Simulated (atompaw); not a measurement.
# What one change does to a pseudopotential (Ra, PAW (atompaw))

```json
{"Element": "radium", "Generator": "atompaw 4.2.0.5", "Type": "PAW", "Functional": "LDA (PW92)", "Relativity": "scalar-relativistic", "Frozen core": "[Xe] 4f14 5d10 6s2", "Valence charge": "8", "Reference configuration": "6p6 6d0 7s2 7p0", "Partial waves": "7s (bound): rc 3.00 bohr; 7s channel at 0.15 Ry: rc 3.00 bohr; 6p (bound): rc 3.00 bohr; 7p (bound, empty): rc 3.00 bohr; 6d (bound, empty): rc 3.00 bohr; 6d channel at 0.3 Ry: rc 3.00 bohr", "Local potential": "troulliermartins scheme with l = 3 at 0 Ry, radius 2.70 bohr", "Core correction": "smooth core density matched at 2.25 bohr", "Augmentation charge": "besselshape compensation charge, radius 2.25 bohr; PAW radius 3.00 bohr; waves and projectors: custom polynom2 7 10 vanderbiltortho"}
```

Change: local potential troulliermartins scheme with l = 3 at 0 Ry, radius 2.38 bohr.

Cutoffs: the cutoffs (Ry, on a coarse ladder) from which the occupation-weighted sum of valence levels, in a spherical-Bessel basis at the reference potential, stays within 10 and 1 mRy of its value at 400 Ry; they do not see the model core or the augmentation charge, which bear on the density cutoff.

**Question.** What does the change do?

**Answer.** The potential gets neither clearly harder nor softer (18 Ry and 40 Ry → 18 Ry and 40 Ry); the bound ghosts move from s to p, s. A state that the projectors do not describe sees the local part alone, so a deeper or shallower local part can create or remove a ghost.

| quantity | base | changed |
| --- | --- | --- |
| cutoff, loose | 18 Ry | 18 Ry |
| cutoff, tight | 40 Ry | 40 Ry |
| bound ghosts | s | s, p |
| s: phases at 3.02 bohr within 0.05 rad from the reference energy up to (Ry; the scan ends near 5) | 4.7 | 3.9 |
| p: phases at 3.02 bohr within 0.05 rad from the reference energy up to (Ry; the scan ends near 5) | 0.5 | 1.4 |
| d: phases at 3.02 bohr within 0.05 rad from the reference energy up to (Ry; the scan ends near 5) | 2.4 | 2.2 |
| lowest overlap eigenvalue by channel | s 0.42, p 0.83, d 0.92 | s 0.42, p 0.83, d 0.91 |

 A true bound ghost makes a file unfit for plane-wave use even where its test errors are small: the radial tests pick states by their node count and pass the ghost by. The cutoffs see the waves, projectors and local potential, not the compensation charge or the core.

Time and hardware: of two timed runs behind this, the shorter took 18 s of wall time and the longer 24 s, on one thread (processor not recorded).
